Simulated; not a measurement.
The numbers below are computed, except where a source is named.
Exchange energies: the exact (Fock) value of the Kohn-Sham orbitals and density-functional approximations, as 100 (|E| - |E exact|)/|E exact|, negative where the magnitude is too small. Species: Tc [Kr] 4d5 5s2; Fe3+ [Ar] 3d5; Am+ [Rn] 5f7 7s1. Level of theory: non-relativistic Kohn-Sham, exchange-only B88, spin-polarised, spherical densities, point nucleus (a radial shooting solver on a logarithmic mesh with Libxc functionals). Every spin shell is full or empty, so the densities are truly spherical. Functionals are evaluated on that one density, not self-consistently.

\begin{tabular}{lrrr}
functional & Tc & Fe3+ & Am+ \\ \hline
exact (hartree) & -124.256 & -53.6200 & -454.631 \\
LDA & -5.14 & -6.52 & -3.51 \\
B88 & +0.06 & +0.07 & +0.06 \\
PBEsol & -2.36 & -2.90 & -1.67 \\
PW91 & +0.03 & -0.01 & +0.05 \\
SOGGA & -2.38 & -2.93 & -1.68 \\
TPSS & -0.19 & +0.09 & -0.46 \\
SCAN & +0.22 & +0.28 & +0.02 \\
Tao-Mo & -0.73 & -0.43 & -0.82 \\
MVS & +0.05 & -0.04 & +0.04 \\
\end{tabular}

Run times: 3 timed runs behind this needed 0.1 to 0.23 s of wall time each, on one thread (processor not recorded).
